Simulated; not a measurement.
Q: Coulomb parameter of the 5f shell of the plutonium ion Pu2+ in the model configuration [Rn] 5f4.5 6d1.5, as a second difference U = [E(n + 0.5) + E(n - 0.5) - 2 E(n)] / (0.5)^2 with all orbitals relaxed. "Bare": the charge of the atom changes with n. "Screened": the 6d shell takes up the change at fixed total charge, which measures U(5f,5f) + U(6d,6d) - 2 U(5f,6d). Calculated with a radial shooting solver on a logarithmic mesh with Libxc functionals: Dirac Kohn-Sham, PBE, spin-unpolarised, spherical densities, finite nucleus; open shells are shared between the two j in proportion to 2j + 1; Fermi nuclear charge, rms radius 5.8948 fm. Estimate both.

A: U(bare) = 12.857 eV, U(screened by 6d) = 2.388 eV.

Cost: 5 timed runs behind this took 0.16 to 0.17 s of wall time each (median 0.17 s), on one thread (processor not recorded).
